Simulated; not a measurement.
Input (RI-MP2/def2-QZVPP):
A basis named .json is the Basis Set Exchange file of that set.

Input:
```yaml
crystal:
  periodic: [false, false, false]
  atoms:
    - {symbol: Tl, position_ang: [-0.00000000, -0.00000000, -1.13760339]}
    - {symbol: I, position_ang: [0.00000000, 0.00000000, 1.73860141]}
basis:
  gaussian:
    orbitals: def2-QZVPP.json
    fitting: {mean_field: def2-universal-jkfit, correlation: def2-QZVPP-RIFIT.json}
magnetization: {spin_polarized: false}
correlation: {method: mp2, electrons: outside_noble_gas}
```

Output:

```
Functional definition: HF
integrals: 0.12 GiB planned
469 factors; integrals over basis functions are off by at most 9.5e-1 eV
541 factors; integrals over basis functions are off by at most 9.0e-1 eV
mean field: 0.45 GiB planned
mean field evaluation 1: about -12741.4569 eV, gradient 1.2e1 eV
mean field evaluation 2: about -12742.0758 eV, gradient 8.9e0 eV
mean field evaluation 4: about -12742.2151 eV, gradient 5.4e-1 eV
mean field evaluation 8: about -12742.2177 eV, gradient 2.5e-6 eV
mean field -12742.21774000 eV, -468.2678649596 hartree, gradient 2.5e-6 eV, S^2 0.000000; 0 other end points of the search recorded, 0 dependent functions left out
18 core orbitals not correlated
reference -12742.21774000 eV, -468.2678649596 hartree; 5, 5 occupied and 141, 141 virtual orbitals, 541 factors
second order -5.38210722 eV of doubles, -0.00000000 eV of singles
Total energy: -12747.59984722 eV, -468.4656537520 hartree
```
